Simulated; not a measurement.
Consider the atomization: `C1[CH2][SnH2][SiH2]1` → 2 C• + 8 H• + Si• + Sn•.

Program: an electronic-structure code. Geometries: PBE0-D4/def2-TZVP. ΔE: electronic, gas phase. CCSD(T)/CBS adds triple-zeta CCSD(T) − MP2 to the extrapolated MP2 energy (def2 sets, frozen cores). This one scheme is used for every species, atoms too. Functionals use def2-TZVPP. Open shells (•) are unrestricted, without spin–orbit coupling. Spin–orbit coupling would lower the free atoms: a little for C, Si; strongly for Sn. Elements past krypton have def2 core potentials. For Sn outer-core shells are correlated without core-valence functions, so the limit isn't a true one: a few kJ/mol of doubt a bond, and 10 to 20 or more in all where bonds break to atoms.

CCSD(T)/CBS gives +937.5 kcal/mol.

(1) Another level gave +926.7 kcal/mol. Which?
A. ωB97X-V/def2-TZVPP
B. PBE/def2-TZVPP
C. PBE0/def2-TZVPP
D. SCS-MP2/def2-TZVPP

Largest T1 diagnostic among the species: 0.012.

Results:

(1) C. PBE0 926.7, ωB97X-V 939.4, PBE 932.1, SCS-MP2/def2-TZVPP 914.3 kcal/mol.

The D4 term adds +11.0 kcal/mol with B3LYP and +5.8 kcal/mol with PBE0; it sums over pairs of atoms, weighted by their polarisabilities, and B3LYP, whose exchange is more repulsive, gets the larger term. In def2-TZVPP, CCSD(T) changes the Hartree–Fock value by +225.8 kcal/mol (the triples alone add +12.2 kcal/mol) and MP2 changes it by +223.4 kcal/mol; breaking electron pairs costs correlation energy, which Hartree–Fock lacks.

B3LYP here is the variant with VWN-RPA as its local correlation; programs differ in this.

For atomizations the MP2-based limit and the directly extrapolated one differ by several kJ/mol either way, and by 10 to 25 for some Ge, Se and Sn compounds, so smaller differences from it don't rank the levels.

Wall-clock times of runs on species here (12 atoms): PBE0-D4/def2-TZVPP single point, 3.5 s; wB97X-V/def2-TZVPP single point, 9.5 s; PBE0-D4/def2-TZVP relaxation, 25 s; CCSD(T)/def2-TZVPP single point, 4.1 min. They ran on 4 threads of Arm Neoverse V1. The hosts were shared, and the program was a development build.
